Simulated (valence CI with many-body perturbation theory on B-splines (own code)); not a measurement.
**Which ion has this spectrum?**

A relativistic CI+MBPT calculation for an atom or ion with 72 electrons gives these levels (cm⁻¹):

```tsv
J	Parity	E	g
0	even	0	
1	even	397378	1.50
4	even	434442	1.05
2	even	443384	1.17
3	even	451427	1.09
2	even	818125	1.35
0	even	820521	
4	even	831505	1.13
3	even	834680	1.20
5	even	847324	1.09
6	even	858483	1.07
1	even	860206	1.03
3	even	867011	1.04
4	even	873044	1.04
```

The energies are calculated, and their last digits are not significant.

(1) Which is it?
A. Ts45+
B. Lv44+
C. Og46+
D. Mc43+

Results:

(1) A. Ts45+, ground level (5d3/2^4) J=0.

Run time: the run behind this needed 2.2 min of wall time on one thread of Arm Neoverse V1. The host was shared with other jobs, which can slow a run.
